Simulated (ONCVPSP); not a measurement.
Pseudopotential generation for tin (Sn): ONCV, PBEsol, scalar-relativistic.

* Element: Sn (Z = 50)
* Generator: ONCVPSP 4.0.1
* Type: optimised norm-conserving Vanderbilt (ONCV)
* Functional: PBEsol
* Relativity: scalar-relativistic
* Frozen core: [Kr] 4d10
* Valence charge: 4
* Reference configuration: 5s2 5p2
* Partial waves: 5s: rc 1.50 bohr, ncon 5, nbas 9, qcut 4.1 1/bohr, 1 projector; 5p: rc 2.20 bohr, ncon 4, nbas 8, qcut 3.6 1/bohr, 2 projectors, debl 1.5 Ha; d scattering state at 0.18 Ha: rc 1.80 bohr, ncon 4, nbas 8, qcut 5.6 1/bohr, 2 projectors, debl 1.9 Ha
* Local potential: polynomial inside 1.25 bohr (lpopt 4, dvloc0 0 Ha)
* Core correction: Teter function, fcfact 6, rcfact 1.15

**Question.** Does the generator finish with these settings?

**Answer.** No. ONCVPSP 4.0.1 stopped with "optimize: ERROR ps0norm > uunorm, code will stop": the continuity conditions at rc already need more norm inside rc than the all-electron wave has, so norm conservation cannot be met. It happened in the s channel.

Timing: the ONCVPSP run behind this lasted 0.51 s of wall time on one thread (processor not recorded).
